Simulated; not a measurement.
`C[N](C)[Mo]([OH])(=[S])=[S]` + HCl → `[OH][Mo](=[S])(=[S])[Cl]` + dimethylamine at 500 K and 1 bar (ligand exchange at a Mo–N bond).

Calculated with an electronic-structure code (gas phase, PBE0-D4/def2-TZVP geometries, no zero-point term in ΔE). CCSD(T)/CBS is the MP2 limit (def2-TZVPP, def2-QZVPP) plus CCSD(T) − MP2 in def2-TZVPP, frozen cores. This one scheme is used for every species. Elements past krypton have def2 core potentials. For Mo outer-core shells are correlated without core-valence functions, which leaves a few kJ/mol of doubt a bond. Each species was taken in one conformer, which may not be the lowest.

| species | CCSD(T)/CBS energy (Eh) | H − E (kJ/mol) | S (J/(mol·K)) |
| --- | --- | --- | --- |
| `C[N](C)[Mo]([OH])(=[S])=[S]` | -1074.01669 | 326.3 | 528.9 |
| HCl | -460.38127 | 32.5 | 201.9 |
| `[OH][Mo](=[S])(=[S])[Cl]` | -1399.40594 | 91.3 | 416.6 |
| `CNC` | -135.00321 | 273.8 | 313.8 |

H − E and S are ideal-gas, rigid-rotor, harmonic terms from PBE0-D4/def2-TZVP, for one conformer and one mirror image of each species. 1 Eh = 2625.50 kJ/mol, R = 8.31446 J/(mol·K).

Task: By hand: ΔE, ΔH, ΔS and ΔG.

Result: ΔE = (-1399.40594) + (-135.00321) − (-1074.01669) − (-460.38127) = -0.01119 Eh = -29.4 kJ/mol. Δ(H − E) = 91.3 + 273.8 − 326.3 − 32.5 = 6.3, so ΔH = -23.1 kJ/mol. ΔS = 416.6 + 313.8 − 528.9 − 201.9 = -0.4 J/(mol·K). ΔG = -23.1 − 500 × (-0.4)/1000 = -22.9 kJ/mol.

Task: By hand: the equilibrium constant, and the temperature at which ΔG would vanish if ΔH and ΔS stayed fixed.

Result: log₁₀ K = −ΔG/(RT ln 10) = 2.4. ΔG = 0 at ΔH/ΔS = 57750 K, far beyond where these terms or the molecules hold.

The number of gas molecules stays the same, so ΔS is small and ΔH decides. A doubt of 5 kJ/mol in ΔE shifts log₁₀ K by 0.5 here. Other conformers and mirror images would add mixing entropy, several J/(mol·K) or more a flexible species. Modes under 60 cm⁻¹, often nearly free rotors, make the harmonic entropy too high. These are equilibria of isolated gas molecules and say nothing of rates. Largest T1 diagnostic: 0.024 (customary marks: 0.02 for closed shells, 0.045 for open ones).

Wall-clock times of runs on species here (2 to 14 atoms): CCSD(T)/def2-QZVPP single point, 0.95 s on 2 threads; MP2/def2-QZVPP single point (3 runs), 9 to 23 s each on 2 to 4 threads, plus one NVIDIA H100 GPU for one of the runs; PBE0-D4/def2-TZVP relaxation (4 runs), 0.65 s to 3.7 min each on 2 to 4 threads, plus one NVIDIA H100 GPU for one of the runs; PBE0-D4/def2-TZVP vibrational analysis (4 runs), 1.5 s to 4 min each on 2 to 4 threads, plus one NVIDIA H100 GPU for one of the runs. The processor was Arm Neoverse V2 (where recorded). Some hosts and some GPUs were shared with other jobs. The program was a development build.
